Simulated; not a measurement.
Results of a calculation; reference values are marked as such.
Exchange energies: the exact (Fock) value of the Kohn-Sham orbitals and density-functional approximations, in hartree. Species: As3+ [Ar] 3d10 4s2; Fr [Rn] 7s1. Level of theory: non-relativistic Kohn-Sham, PBE, spin-polarised, spherical densities, point nucleus (a radial shooting solver on a logarithmic mesh with Libxc functionals). Every spin shell is full or empty, so the densities are truly spherical. Functionals are evaluated on that one density, not self-consistently.

functional      As3+        Fr
exact       -80.4798  -394.333
LDA          -75.945   -379.72
PBEsol       -78.492   -387.31
RPBE         -80.494   -393.27
OPTX         -81.242   -401.98
WC           -79.775   -391.81
SOGGA        -78.477   -387.29
G96          -80.849   -396.01
EV93         -80.697   -392.04
TPSS         -80.537   -392.41
r2SCAN       -80.535   -393.43
MVS          -80.560   -394.46

Run times: of two timed runs behind this, the shorter needed 0.25 s of wall time and the longer 0.44 s, on one thread (processor not recorded).
